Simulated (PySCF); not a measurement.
# Correlation energy of Np⁺ (neptunium, charge +1)

[Rn] 5f3 6d1 7s2, one real determinant (an excited configuration). Computed with PySCF 2.14 in cc-pVDZ-X2C (9s8p6d4f1g, 100 functions), with the spin-free X2C one-electron Hamiltonian (Gaussian nucleus). Frozen: [Xe] 4f14 5d10; 14 electrons correlated.

| level | correlation energy (mhartree) |
| --- | --- |
| CCSD | -342.71 |
| (T) | -18.85 |
| CCSD(T) | -361.56 |

Diagnostics: T1 = 0.014, D1 = 0.0547, largest double amplitude 0.126.

Is a single reference adequate?

Mostly. T1 lies below 0.03, but a double amplitude of this size points to a near-degeneracy that CCSD handles and MP2 describes poorly.

The reference is one real determinant that mixes LS terms of this configuration.
